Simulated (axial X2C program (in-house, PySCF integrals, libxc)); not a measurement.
**Spin–orbit effects down a group: molecules with O (ions), HF**

All values come from calculations with an axial X2C code built on PySCF integrals, spin-free (one-electron X2C) or two-component (2c: spin–orbit coupling with atomic mean-field Coulomb and Gaunt terms, which also bring small scalar terms), in Dyall basis sets with cores contracted in-house; open shells are unrestricted.

Basis sets: Cs dyall-cv3z, Fr dyall-cv3z, H dyall-v3z, K dyall-cv3z, Li dyall-cv3z, Na dyall-cv3z, O dyall-av3z.

```csv
molecule,spin-free state,Re (Å),ωe (cm⁻¹),De (eV),2c state,Re 2c (Å),ωe 2c (cm⁻¹),De 2c (eV)
OH⁺,"M_S = 1, Λ = 0",1.008,3352.6,3.63,Ω = 1,1.008,3352.8,3.63
LiO⁺,"M_S = 1, Λ = 0",2.070,363.7,0.49,Ω = 1,2.071,363.6,0.49
NaO⁺,"M_S = 1, Λ = 0",2.512,183.7,0.27,Ω = 1,2.512,183.7,0.27
KO⁺,"M_S = 1, Λ = 0",3.043,111.9,0.15,Ω = 1,3.043,111.9,0.15
CsO⁺,"M_S = 1, Λ = 0",3.547,71.2,0.09,Ω = 1,3.548,71.2,0.09
FrO⁺,"M_S = 1, Λ = 0",3.653,65.3,0.09,Ω = 1,3.658,64.8,0.08
```

Problem. Work out the shifts from the spin-free to the two-component result.

Solution. 

```
molecule  2c state  ΔRe (Å)  Δωe (cm⁻¹)  ΔDe (eV)
     OH⁺     Ω = 1    0.000         0.2      0.00
    LiO⁺     Ω = 1    0.001        -0.1      0.00
    NaO⁺     Ω = 1    0.000         0.0      0.00
     KO⁺     Ω = 1    0.000         0.0      0.00
    CsO⁺     Ω = 1    0.001         0.0      0.00
    FrO⁺     Ω = 1    0.005        -0.5     -0.01
```

Shifts of one unit in the last digit are rounding.

Fragments in 2c: O+ + H, O + Li+, Na+ + O, K+ + O, Cs+ + O, Fr+ + O. Each entry is the lowest single determinant of a limited PBE0 search at one distance. De goes to single-determinant-based atoms at the same level (for ions the charge split of lowest energy) and is withheld (n/a) where an atom does not fit its ground term or J level. Main or longest-lived isotopes. One determinant is a doubtful description, or other states lie close, for OH⁺, LiO⁺, NaO⁺, KO⁺, CsO⁺, FrO⁺; these need not be ground states, and all values refer to the states named. Some open-shell Ω = 0 determinants are out of reach, so the Ω given for OH⁺, LiO⁺, NaO⁺, KO⁺, CsO⁺, FrO⁺ need not be the lowest component. With several unpaired electrons the Ω given is that of one determinant, not necessarily of the lowest component. Some light 2c atoms are not at their ground J level, so De misses part of their lowering (0.04 eV or less).

Time and hardware: 12 timed runs behind this (inputs of 2 atoms) took 0.39 to 10 s of wall time each (median 1 s), on one thread of Arm Neoverse V1 (where recorded). Some hosts were shared with other jobs, which can slow a run.
